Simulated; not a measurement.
Geometry optimisation, DFT PBE-D3(BJ), scalar-relativistic, plane waves, PAW.

Input file:

```yaml
accuracy: low
crystal:
  lattice:
    - [0.0, 5.43, 5.43]
    - [5.43, 0.0, 5.43]
    - [5.43, 5.43, 0.0]
  atoms:
    - { symbol: Si, position: [0.0, 0.0, 0.0] }
    - { symbol: Si, position: [0.125, 0.125, 0.125] }
    - { symbol: Si, position: [0.0, 0.0, 0.5] }
    - { symbol: Si, position: [0.125, 0.125, 0.625] }
    - { symbol: Si, position: [0.0, 0.5, 0.0] }
    - { symbol: Si, position: [0.125, 0.625, 0.125] }
    - { symbol: Si, position: [0.0, 0.5, 0.5] }
    - { symbol: Si, position: [0.125, 0.625, 0.625] }
    - { symbol: Si, position: [0.5, 0.0, 0.0] }
    - { symbol: Si, position: [0.625, 0.125, 0.125] }
    - { symbol: Si, position: [0.5, 0.0, 0.5] }
    - { symbol: Si, position: [0.625, 0.125, 0.625] }
    - { symbol: Si, position: [0.5, 0.5, 0.0] }
    - { symbol: Si, position: [0.625, 0.625, 0.125] }
    - { symbol: Si, position: [0.5, 0.5, 0.5] }
    - { symbol: Si, position: [0.625, 0.625, 0.625] }
    - { symbol: F, position: [0.3887811, 0.8657073, 0.8649519] }
total_charge: -1
basis:
  ecutwfc: 420.0
kpoints:
  mp_grid: { grid: [2, 2, 2] }
hamiltonian:
  xc: pbe
  dispersion: d3bj
  pseudopotentials: { kind: paw, paw: { folder: soft_1 } }
scf:
  occupations: { method: fermi_dirac, width: 0.02 }
  lower_state_search: "off"
relax:
  f_tol: 0.08
  max_steps: 25
  adjacent_minimum: "off"
```

Run as:

```bash
$ dft run input.yaml --threads 1 --pin off --max-ram 3072MiB --backend cpu --events-out ev --progress --plain --runs-dir out
```

Question: Where does it end, and by what steps?

Answer: It converged. Limits of this set-up: a small cell, in which the defect meets its images, low accuracy level, charged cell in a uniform background, uncorrected. After 2 steps the energy has fallen by 0.035 eV; F17 moved furthest, 0.07 Å.

```tsv
step	energy less start (eV)	largest force component (eV/Å)	accepted
0	0.0000	0.298	yes
1	-0.0315	0.120	yes
2	-0.0354	0.053	yes
```

```xyz
17
Lattice="0.0000 5.4300 5.4300 5.4300 0.0000 5.4300 5.4300 5.4300 0.0000" Properties=species:S:1:pos:R:3
Si 0.011 -0.016 -0.016
Si 1.354 1.357 1.358
Si 2.716 2.705 0.014
Si 4.069 4.064 1.353
Si 2.716 0.014 2.705
Si 4.069 1.353 4.064
Si 5.406 2.704 2.705
Si 6.777 4.074 4.075
Si 0.005 2.727 2.727
Si 1.379 4.070 4.069
Si 2.716 5.438 2.709
Si 4.067 6.794 4.087
Si 2.715 2.710 5.437
Si 4.067 4.086 6.794
Si 5.406 5.445 5.445
Si 6.762 6.789 6.789
F 9.464 6.793 6.795
```

Time of the run: 21 s on 1 thread of Arm Neoverse V2, on a shared host, peak memory 0.52 GiB.
